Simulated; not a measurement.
All-electron atom: the lutetium ion Lu3+ in [Xe] 4f14. All-electron calculation, scalar-relativistic Kohn-Sham, OLYP, spin-unpolarised, spherical densities, point nucleus. Program: a radial shooting solver on a logarithmic mesh with Libxc functionals.

Local quantities along the radius. ELF = 1/(1 + alpha^2) is the electron localisation function; alpha = (tau - tau_W)/tau_unif compares the Pauli kinetic energy density with that of the uniform gas. tau is taken from the large components.

r (bohr)    ELF    alpha
0.001421  0.999  0.02513
0.001866  0.999  0.02742
0.002468  0.999  0.03119
0.003266  0.999  0.03726
0.004287  0.998  0.04696
0.005672  0.996  0.06424
0.007505  0.991  0.09662
0.009851  0.975   0.1602
0.01303   0.915   0.3043
0.01725   0.717   0.6289
0.02264   0.424    1.165
0.02995   0.336    1.407
0.03963   0.521   0.9583
0.05202   0.721   0.6227
0.06883   0.697   0.6597
0.09107   0.423    1.167
0.1195    0.383    1.269
0.1582    0.668   0.7051
0.2093    0.682   0.6828
0.2747    0.298    1.536
0.3634    0.439    1.131
0.4809    0.711   0.6370
0.6312    0.584   0.8442
0.8351    0.352    1.358
1.105     0.467    1.067
1.45      0.594   0.8269
1.919     0.411    1.198
2.539     0.087    3.232
3.333     0.004    15.24
4.41      0.000    165.4

On this mesh the ELF has minima near r = 0.030, 0.10, 0.32, 0.84 bohr, which separate the shells, and maxima near 0.060 (0.74), 0.18 (0.73), 0.48 (0.71), 1.5 (0.59).

Self-consistent cycle (total energy in hartree, residual of the potential): 1: -14536.65735, 2e+01; 2: -14561.91747, 8e+00; 3: -14566.40401, 2e+00; 4: -14566.10082, 3e+00; 5: -14567.16388, 2e-01; 6: -14567.17575, 1e-01; 7: -14567.17918, 7e-02; 8: -14567.18009, 5e-03; 9: -14567.18010, 1e-03; 10: -14567.18010, 3e-05; 11: -14567.18010, 7e-06; 12: -14567.18010, 2e-06; 13: -14567.18010, 3e-08; 14: -14567.18010, 2e-08; 15: -14567.18010, 3e-09.

The run behind this needed 0.2 s (wall time) on one thread (processor not recorded).
